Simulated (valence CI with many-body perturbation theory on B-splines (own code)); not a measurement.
E1 line list for Fr V

Computed by valence CI with perturbative core correlation (CI+MBPT): five valence electrons over a frozen Dirac-Fock core [Xe] 4f14 5d10, radial functions for each j: 9 s, 9 p, 8 d, 6 f, 3 g, 1 h, with the one-electron correlation potential Σ1, the two-electron term Σ2, the three-electron term Σ3, Breit, model QED; selected CI, second order for the rest, scaled by the run's own slope (own B-spline code, finite nucleus).

No measured levels were compared; by estimate levels hold to about 250 cm⁻¹ or 0.2 % of their energy and the worst to 1 %, as in measured heavy ions of charge 2 to 7; those with d or f electrons hold less well. Core correlation moves these levels by up to 11000 cm⁻¹, and in measured spectra 5 to 20 % of such shifts remained as error; rates that hang on mixing are uncertain with them. Among the levels kept, up to 590 cm⁻¹ of a level comes from second order outside the variational space, and about a tenth of that is noise between levels of different J, which matters for small intervals.

Lines 1 to 50 of 221 in falling wavelength, among levels below 220230 cm⁻¹, chosen from the strongest by gf and those to the six lowest levels. Wavelengths and rates use the calculated energies, so an error of 300 cm⁻¹ moves a line at 2193 nm by 6.6 % and its rate by three times that or more. Electric multipoles are in the length gauge, E1 and E2 with the static RPA response of the core. Weak lines are less certain than strong ones. Lines between different terms over intervals too small for the method are left out, as are lines whose strength nearly cancels. Where a level lies close to another of its J and parity, the split of strength between their lines is uncertain. The highest levels of a list are the least certain.

Levels are named by their leading jj configuration (3d3/2^4 stands for four electrons in 3d with j = 3/2), which in mixed levels can hold well under half, so a name can repeat and another be missing. Letters in brackets count levels of one name in rising energy.

```csv
λ vac (nm),Upper,Lower,A (s⁻¹),S (a.u.) with core polarisation,S without
2193,(5f5/2 6s^2 6p1/2 6p3/2) J=5/2 [b],(6s^2 6p1/2 6p3/2 7s) J=3/2 [a],1.22e+04,3.80e-01,4.13e-01
2110,(5f5/2 6s^2 6p1/2 6p3/2) J=3/2 [b],(6s^2 6p1/2 6p3/2 6d3/2) J=1/2 [b],4.22e+04,7.83e-01,8.57e-01
1830,(5f5/2 6s^2 6p1/2 6p3/2) J=5/2 [b],(6s^2 6p1/2 6p3/2 6d3/2) J=3/2 [b],5.49e+04,9.96e-01,1.10e+00
1697,(6s^2 6p1/2 6p3/2 6d5/2) J=5/2 [b],(5f7/2 6s^2 6p1/2 6p3/2) J=7/2 [a],2.59e+04,3.74e-01,4.01e-01
1612,(6s^2 6p1/2^2 7p3/2) J=3/2,(6s^2 6p1/2 6p3/2 6d5/2) J=5/2 [b],3.97e+04,3.28e-01,3.45e-01
1587,(6s^2 6p1/2 6p3/2 7s) J=3/2 [b],(5f7/2 6s^2 6p1/2 6p3/2) J=5/2 [a],5.43e+04,4.28e-01,4.55e-01
1482,(5f5/2 6s^2 6p1/2 6p3/2) J=1/2,(6s^2 6p1/2 6p3/2 6d3/2) J=1/2 [b],2.62e+05,8.41e-01,9.28e-01
1447,(5f7/2 6s^2 6p1/2 6p3/2) J=3/2,(6s^2 6p1/2 6p3/2 7s) J=1/2,8.96e+04,5.36e-01,5.96e-01
1375,(5f7/2 6s^2 6p1/2^2) J=7/2,(6s^2 6p1/2^2 6d5/2) J=5/2,4.29e+05,4.41e+00,4.87e+00
1353,(5f5/2 6s^2 6p1/2 6p3/2) J=5/2 [a],(6s^2 6p1/2 6p3/2 6d5/2) J=5/2 [a],4.36e+04,3.20e-01,3.59e-01
1337,(5f5/2 6s^2 6p1/2 6p3/2) J=5/2 [b],(6s^2 6p1/2 6p3/2 6d5/2) J=3/2 [b],4.46e+04,3.15e-01,3.49e-01
1300,(6s 6p1/2 6p3/2^3) J=5/2,(5f7/2 6s^2 6p1/2 6p3/2) J=7/2 [b],9.89e+04,6.44e-01,6.79e-01
1260,(5f5/2 6s^2 6p1/2 6p3/2) J=3/2 [b],(6s^2 6p1/2 6p3/2 6d3/2) J=3/2 [b],1.74e+05,6.87e-01,7.63e-01
1190,(5f7/2 6s^2 6p1/2 6p3/2) J=5/2 [b],(6s^2 6p1/2 6p3/2 7s) J=3/2 [b],7.49e+04,3.73e-01,4.11e-01
1136,(5f5/2 6s^2 6p1/2 6p3/2) J=7/2 [b],(6s^2 6p1/2 6p3/2 6d5/2) J=5/2 [b],8.12e+05,4.70e+00,5.23e+00
1120,(5f7/2 6s^2 6p1/2 6p3/2) J=9/2 [b],(6s^2 6p1/2 6p3/2 6d5/2) J=7/2 [b],1.12e+06,7.76e+00,8.65e+00
1084,(5f5/2 6s^2 6p1/2 6p3/2) J=9/2,(6s^2 6p1/2 6p3/2 6d5/2) J=9/2,2.36e+05,1.48e+00,1.64e+00
1029,(5f5/2 6s^2 6p1/2 6p3/2) J=7/2 [a],(6s^2 6p1/2 6p3/2 6d5/2) J=7/2 [a],1.83e+05,7.87e-01,8.79e-01
1005,(5f5/2 6s^2 6p1/2 6p3/2) J=7/2 [b],(6s^2 6p1/2 6p3/2 6d5/2) J=7/2 [b],7.14e+04,2.86e-01,3.18e-01
1005,(5f5/2 6s^2 6p1/2 6p3/2) J=3/2 [b],(6s^2 6p1/2 6p3/2 6d5/2) J=3/2 [b],1.28e+05,2.57e-01,2.87e-01
957.0,(5f7/2 6s^2 6p1/2 6p3/2) J=7/2 [b],(6s^2 6p1/2 6p3/2 6d3/2) J=5/2 [b],2.17e+05,7.51e-01,8.43e-01
917.2,(5f5/2 6s^2 6p1/2 6p3/2) J=5/2 [b],(6s^2 6p1/2 6p3/2 6d3/2) J=5/2 [b],4.50e+05,1.03e+00,1.15e+00
911.0,(5f7/2 6s^2 6p1/2 6p3/2) J=7/2 [a],(6s^2 6p1/2 6p3/2 6d5/2) J=5/2 [a],7.34e+05,2.19e+00,2.46e+00
872.9,(5f7/2 6s^2 6p1/2 6p3/2) J=9/2 [a],(6s^2 6p1/2 6p3/2 6d3/2) J=7/2,1.54e+05,5.07e-01,5.64e-01
836.0,(5f5/2 6s^2 6p1/2 6p3/2) J=1/2,(6s^2 6p1/2 6p3/2 6d5/2) J=3/2 [b],2.38e+05,1.37e-01,1.56e-01
811.1,(6s 6p1/2 6p3/2^3) J=5/2,(5f7/2 6s^2 6p1/2 6p3/2) J=5/2 [a],9.62e+04,1.52e-01,1.59e-01
800.7,(5f7/2 6s^2 6p1/2 6p3/2) J=5/2 [b],(6s^2 6p1/2 6p3/2 6d5/2) J=7/2 [b],1.22e+05,1.86e-01,2.26e-01
788.2,(5f7/2 6s^2 6p1/2 6p3/2) J=7/2 [a],(6s^2 6p1/2 6p3/2 6d3/2) J=7/2,4.11e+05,7.94e-01,8.96e-01
747.8,(5f5/2 6s^2 6p1/2 6p3/2) J=3/2 [b],(6s^2 6p1/2 6p3/2 6d3/2) J=5/2 [b],2.08e+05,1.72e-01,1.94e-01
746.7,(5f7/2 6s^2 6p1/2 6p3/2) J=9/2 [a],(6s^2 6p1/2 6p3/2 6d5/2) J=7/2 [a],4.53e+06,9.31e+00,1.05e+01
724.7,(5f7/2 6s^2 6p1/2 6p3/2) J=11/2,(6s^2 6p1/2 6p3/2 6d5/2) J=9/2,5.48e+06,1.23e+01,1.39e+01
717.3,(5f5/2 6s^2 6p1/2 6p3/2) J=7/2 [a],(6s^2 6p1/2 6p3/2 6d3/2) J=5/2 [a],4.18e+06,6.10e+00,6.92e+00
707.5,(5f5/2 6s^2 6p1/2 6p3/2) J=9/2,(6s^2 6p1/2 6p3/2 6d3/2) J=7/2,4.35e+06,7.61e+00,8.61e+00
703.7,(6s^2 6p1/2^2 7p3/2) J=3/2,(6s^2 6p1/2 6p3/2 6d5/2) J=1/2,6.98e+05,4.80e-01,5.28e-01
703.6,(5f5/2 6s^2 6p1/2 6p3/2) J=1/2,(6s^2 6p1/2 6p3/2 6d5/2) J=1/2,4.47e+05,1.54e-01,1.73e-01
683.9,(5f7/2 6s^2 6p1/2 6p3/2) J=7/2 [a],(6s^2 6p1/2 6p3/2 6d5/2) J=7/2 [a],2.61e+05,3.30e-01,3.71e-01
680.0,(5f5/2 6s^2 6p1/2 6p3/2) J=5/2 [a],(6s^2 6p1/2 6p3/2 6d3/2) J=3/2 [a],3.38e+06,3.15e+00,3.58e+00
669.3,(5f7/2 6s^2 6p1/2 6p3/2) J=7/2 [b],(6s^2 6p1/2 6p3/2 6d5/2) J=9/2,1.32e+05,1.56e-01,1.84e-01
655.2,(5f5/2 6s^2 6p1/2 6p3/2) J=5/2 [a],(6s^2 6p1/2 6p3/2 6d3/2) J=5/2 [a],5.73e+05,4.77e-01,5.39e-01
650.1,(6s^2 6p1/2^2 7p3/2) J=3/2,(6s^2 6p1/2 6p3/2 6d3/2) J=5/2 [b],4.08e+05,2.21e-01,2.20e-01
633.9,(5f5/2 6s^2 6p1/2^2) J=5/2,(6s 6p1/2^2 6p3/2^2) J=5/2,2.10e+05,1.58e-01,1.82e-01
622.3,(5f5/2 6s^2 6p1/2 6p3/2) J=9/2,(6s^2 6p1/2 6p3/2 6d5/2) J=7/2 [a],1.53e+05,1.82e-01,2.10e-01
601.0,(5f5/2 6s^2 6p1/2 6p3/2) J=3/2 [a],(6s^2 6p1/2 6p3/2 6d5/2) J=3/2 [a],3.26e+05,1.40e-01,1.60e-01
584.8,(5f7/2 6s^2 6p1/2 6p3/2) J=5/2 [b],(6s^2 6p1/2 6p3/2 6d5/2) J=3/2 [b],3.20e+06,1.90e+00,2.15e+00
556.3,(5f5/2 6s^2 6p1/2 6p3/2) J=3/2 [a],(6s^2 6p1/2 6p3/2 6d3/2) J=1/2 [a],7.34e+06,2.50e+00,2.85e+00
556.2,(5f5/2 6s^2 6p1/2 6p3/2) J=7/2 [b],(6s^2 6p1/2 6p3/2 6d3/2) J=5/2 [b],7.34e+05,4.98e-01,5.60e-01
551.2,(5f7/2 6s^2 6p1/2 6p3/2) J=7/2 [b],(6s^2 6p1/2 6p3/2 6d5/2) J=5/2 [a],5.14e+06,3.40e+00,3.87e+00
543.7,(5f5/2 6s^2 6p1/2 6p3/2) J=3/2 [a],(6s^2 6p1/2 6p3/2 6d3/2) J=3/2 [a],1.83e+06,5.81e-01,6.64e-01
538.7,(5f5/2 6s^2 6p1/2^2) J=5/2,(6s^2 6p1/2^2 6d3/2) J=3/2,1.19e+07,5.49e+00,6.27e+00
524.7,(5f7/2 6s^2 6p1/2 6p3/2) J=5/2 [a],(6s^2 6p1/2 6p3/2 6d5/2) J=3/2 [a],7.57e+06,3.24e+00,3.70e+00
```

The run behind this needed 14 min of wall time on one thread of Intel Xeon at 2.3 GHz. The host was shared, so the time is rough.
